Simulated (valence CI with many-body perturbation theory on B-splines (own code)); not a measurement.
## Forbidden lines of No31+

Calculated by configuration interaction combined with many-body perturbation theory (CI+MBPT): three valence electrons over a frozen Dirac-Fock core [Xe] 4f14, a basis of 9 s, 9 p, 10 d, 8 f, 5 g, 3 h, 1 i functions for each j, with the one-electron correlation potential Σ1, the two-electron term Σ2, the three-electron term Σ3, Breit, model QED; selected CI, second order for the rest (own B-spline code, finite nucleus).

No measured spectrum was set against this ion. As an estimate, large intervals hold to a few tenths of a per cent, small ones and those within an open d or f shell to about a per cent. Only levels of the ground parity were solved; by the run's estimate the other parity begins above the list, which can be wrong where configurations are misplaced.

Lines 1 to 50 of 53 in falling wavelength, among levels below 74.490 eV, chosen from the decays that carry over 1 % of a level's rate. Wavelengths and rates use the calculated energies. Electric multipoles are in the length gauge, E1 and E2 with the static RPA response of the core. S is in atomic units (e²a₀⁴ for E2 and M2, e²a₀⁶ for E3), for M1 in squared Bohr magnetons. Weak lines are less certain than strong ones. Lines between different terms over intervals too small for the method are left out, as are lines whose strength nearly cancels. The highest levels of a list are the least certain.

Levels are named by their leading jj configuration (3d3/2^4 stands for four electrons in 3d with j = 3/2), which in mixed levels can hold well under half, so a name can repeat and another be missing. Letters in brackets count levels of one name in rising energy.

| λ vac (nm) | Upper | Lower | Type | A (s⁻¹) | S (a.u.) |
| --- | --- | --- | --- | --- | --- |
| 429.1 | (5d3/2^2 5d5/2) J=7/2 | (5d3/2^2 5d5/2) J=5/2 [a] | M1 | 1.44e+02 | 3.38e+00 |
| 422.2 | (5d3/2^2 5d5/2) J=9/2 | (5d3/2^2 5d5/2) J=5/2 [a] | E2 | 1.04e-04 | 1.25e-03 |
| 198.6 | (5d3/2^2 5d5/2) J=5/2 [b] | (5d3/2^2 5d5/2) J=7/2 | M1 | 1.33e+02 | 2.32e-01 |
| 162.0 | (5d3/2^2 5d5/2) J=5/2 [b] | (5d3/2^2 5d5/2) J=3/2 | M1 | 5.73e+02 | 5.42e-01 |
| 135.8 | (5d3/2^2 5d5/2) J=5/2 [b] | (5d3/2^2 5d5/2) J=5/2 [a] | M1 | 1.96e+02 | 1.09e-01 |
| 80.12 | (5d5/2^3) J=3/2 | (5d3/2 5d5/2^2) J=3/2 [b] | M1 | 5.25e+03 | 4.00e-01 |
| 79.86 | (5d3/2 5d5/2^2) J=3/2 [a] | (5d3/2^2 5d5/2) J=5/2 [b] | M1 | 4.31e+03 | 3.26e-01 |
| 75.00 | (5d3/2 5d5/2^2) J=5/2 [a] | (5d3/2^2 5d5/2) J=5/2 [b] | M1 | 2.27e+04 | 2.13e+00 |
| 67.83 | (5d5/2^3) J=5/2 | (5d3/2 5d5/2^2) J=3/2 [b] | M1 | 1.29e+04 | 8.94e-01 |
| 64.98 | (5d3/2 5d5/2^2) J=5/2 [b] | (5d3/2^2 5d5/2) J=5/2 [b] | M1 | 2.72e+04 | 1.66e+00 |
| 64.56 | (5d3/2 5d5/2^2) J=7/2 [b] | (5d3/2^2 5d5/2) J=5/2 [b] | M1 | 7.57e+03 | 6.04e-01 |
| 64.23 | (5d3/2 5d5/2^2) J=7/2 [a] | (5d3/2^2 5d5/2) J=7/2 | M1 | 3.11e+04 | 2.44e+00 |
| 63.43 | (5d5/2^3) J=9/2 | (5d3/2 5d5/2^2) J=11/2 | M1 | 6.85e+03 | 6.49e-01 |
| 62.84 | (5d3/2^2 5d5/2) J=5/2 [a] | (5d3/2^3) J=3/2 | M1 | 9.29e+04 | 5.13e+00 |
| 59.99 | (5d3/2 5d5/2^2) J=9/2 | (5d3/2^2 5d5/2) J=9/2 | M1 | 6.13e+04 | 4.91e+00 |
| 59.86 | (5d3/2 5d5/2^2) J=9/2 | (5d3/2^2 5d5/2) J=7/2 | M1 | 3.57e+04 | 2.84e+00 |
| 59.38 | (5d5/2^3) J=3/2 | (5d3/2 5d5/2^2) J=5/2 [b] | M1 | 7.49e+03 | 2.33e-01 |
| 58.46 | (5d3/2^2 5d5/2) J=3/2 | (5d3/2^3) J=3/2 | M1 | 7.27e+04 | 2.15e+00 |
| 57.14 | (5d3/2 5d5/2^2) J=3/2 [a] | (5d3/2^2 5d5/2) J=1/2 | M1 | 1.99e+04 | 5.52e-01 |
| 56.01 | (5d5/2^3) J=9/2 | (5d3/2 5d5/2^2) J=9/2 | M1 | 7.66e+04 | 4.99e+00 |
| 55.87 | (5d3/2 5d5/2^2) J=7/2 [a] | (5d3/2^2 5d5/2) J=5/2 [a] | M1 | 1.35e+05 | 6.97e+00 |
| 55.14 | (5d3/2 5d5/2^2) J=1/2 | (5d3/2^2 5d5/2) J=1/2 | M1 | 1.18e+05 | 1.46e+00 |
| 54.81 | (5d3/2^2 5d5/2) J=7/2 | (5d3/2^3) J=3/2 | E2 | 1.71e+02 | 6.04e-02 |
| 54.64 | (5d3/2^2 5d5/2) J=1/2 | (5d3/2^3) J=3/2 | M1 | 2.72e+04 | 3.29e-01 |
| 54.64 | (5d3/2^2 5d5/2) J=1/2 | (5d3/2^3) J=3/2 | E2 | 5.19e+02 | 4.51e-02 |
| 54.44 | (5d3/2 5d5/2^2) J=5/2 [a] | (5d3/2^2 5d5/2) J=7/2 | M1 | 3.58e+03 | 1.29e-01 |
| 53.49 | (5d3/2 5d5/2^2) J=3/2 [a] | (5d3/2^2 5d5/2) J=3/2 | M1 | 1.15e+05 | 2.61e+00 |
| 53.31 | (5d3/2 5d5/2^2) J=11/2 | (5d3/2^2 5d5/2) J=9/2 | M1 | 3.85e+04 | 2.60e+00 |
| 52.92 | (5d5/2^3) J=3/2 | (5d3/2 5d5/2^2) J=5/2 [a] | M1 | 6.42e+04 | 1.41e+00 |
| 52.65 | (5d5/2^3) J=9/2 | (5d3/2 5d5/2^2) J=7/2 [a] | M1 | 1.09e+05 | 5.89e+00 |
| 52.63 | (5d5/2^3) J=5/2 | (5d3/2 5d5/2^2) J=7/2 [b] | M1 | 2.25e+04 | 7.29e-01 |
| 52.44 | (5d5/2^3) J=3/2 | (5d3/2 5d5/2^2) J=1/2 | M1 | 4.92e+04 | 1.05e+00 |
| 52.36 | (5d5/2^3) J=5/2 | (5d3/2 5d5/2^2) J=5/2 [b] | M1 | 3.42e+04 | 1.09e+00 |
| 51.73 | (5d3/2 5d5/2^2) J=1/2 | (5d3/2^2 5d5/2) J=3/2 | M1 | 7.43e+03 | 7.63e-02 |
| 51.27 | (5d3/2 5d5/2^2) J=5/2 [a] | (5d3/2^2 5d5/2) J=3/2 | M1 | 6.68e+04 | 2.00e+00 |
| 50.74 | (5d5/2^3) J=3/2 | (5d3/2 5d5/2^2) J=3/2 [a] | M1 | 7.58e+04 | 1.47e+00 |
| 50.64 | (5d3/2 5d5/2^2) J=3/2 [b] | (5d3/2^2 5d5/2) J=5/2 [b] | M1 | 6.13e+04 | 1.18e+00 |
| 50.28 | (5d3/2 5d5/2^2) J=3/2 [a] | (5d3/2^2 5d5/2) J=5/2 [a] | M1 | 4.99e+04 | 9.40e-01 |
| 48.96 | (5d3/2 5d5/2^2) J=5/2 [b] | (5d3/2^2 5d5/2) J=7/2 | M1 | 3.03e+04 | 7.90e-01 |
| 48.81 | (5d3/2 5d5/2^2) J=7/2 [b] | (5d3/2^2 5d5/2) J=9/2 | M1 | 1.67e+04 | 5.77e-01 |
| 48.72 | (5d3/2 5d5/2^2) J=7/2 [b] | (5d3/2^2 5d5/2) J=7/2 | M1 | 2.10e+04 | 7.21e-01 |
| 48.31 | (5d3/2 5d5/2^2) J=5/2 [a] | (5d3/2^2 5d5/2) J=5/2 [a] | M1 | 1.04e+04 | 2.61e-01 |
| 47.27 | (5d5/2^3) J=5/2 | (5d3/2 5d5/2^2) J=5/2 [a] | M1 | 6.40e+04 | 1.50e+00 |
| 45.52 | (5d5/2^3) J=5/2 | (5d3/2 5d5/2^2) J=3/2 [a] | M1 | 6.88e+04 | 1.44e+00 |
| 43.95 | (5d3/2 5d5/2^2) J=5/2 [b] | (5d3/2^2 5d5/2) J=5/2 [a] | M1 | 3.10e+03 | 5.86e-02 |
| 43.75 | (5d3/2 5d5/2^2) J=7/2 [b] | (5d3/2^2 5d5/2) J=5/2 [a] | M1 | 3.05e+03 | 7.56e-02 |
| 42.96 | (5d3/2^2 5d5/2) J=5/2 [b] | (5d3/2^3) J=3/2 | M1 | 7.80e+03 | 1.37e-01 |
| 42.96 | (5d3/2^2 5d5/2) J=5/2 [b] | (5d3/2^3) J=3/2 | E2 | 3.06e+02 | 2.40e-02 |
| 41.74 | (5d5/2^3) J=5/2 | (5d3/2 5d5/2^2) J=7/2 [a] | M1 | 3.69e+04 | 5.96e-01 |
| 40.44 | (5d3/2 5d5/2^2) J=3/2 [b] | (5d3/2^2 5d5/2) J=1/2 | M1 | 1.53e+03 | 1.50e-02 |

Timing: the calculation behind this took 76 s of wall time on one thread of Intel Xeon Platinum 8488C (Sapphire Rapids). The host was shared with other jobs.
